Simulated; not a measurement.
Predict a relaxed structure of Hf(C5H4Me)2(CCH)2 (C₁₆H₁₆Hf), charge 0, singlet, at PBE-D4/def2-SVP.


```xyz
33

Hf    0.083    0.217    0.231
C     2.041   -1.271   -0.508
C     3.151   -0.712   -1.347
C     1.992   -1.309    0.923
C     0.771   -1.925    1.322
C     0.051   -2.277    0.136
C     0.838   -1.880   -0.985
H     2.768   -0.347   -2.320
H     3.920   -1.488   -1.552
H     3.647    0.135   -0.834
H     2.762   -0.910    1.593
H     0.448   -2.108    2.354
H    -0.920   -2.786    0.093
H     0.565   -2.001   -2.040
C    -2.459    0.434    0.346
C    -3.347   -0.144   -0.717
C    -2.024   -0.214    1.543
C    -1.235    0.705    2.301
C    -1.190    1.937    1.582
C    -1.926    1.765    0.376
H    -3.057    0.221   -1.721
H    -4.405    0.145   -0.540
H    -3.304   -1.251   -0.728
H    -2.277   -1.241    1.835
H    -0.757    0.506    3.269
H    -0.654    2.841    1.888
H    -2.059    2.516   -0.412
C     1.666    1.653    0.800
C     2.572    2.470    1.029
H     3.354    3.195    1.217
C    -0.218    0.727   -1.904
C    -0.348    1.050   -3.095
H    -0.449    1.347   -4.132
```
The metal has 12 neighbours: C 2.57 Å, C 2.54 Å, C 2.50 Å, C 2.50 Å, C 2.54 Å, C 2.55 Å, C 2.52 Å, C 2.50 Å, C 2.53 Å, C 2.54 Å, C 2.21 Å, C 2.22 Å. This is one stationary point.

In the def2 sets Hf takes a core potential; there is no spin–orbit coupling.

The PBE-D4/def2-SVP relaxation behind this (33 atoms in its input) took 29 s on one NVIDIA H100 GPU, with 2 threads of AMD EPYC 7R13. Command: `dft run in.yaml --threads 2 --pin off --events-out ev --progress --plain --max-ram 32768MiB --backend cuda --devices 0, --max-vram 18GiB`. The host and GPU were shared, and the program was a development build.
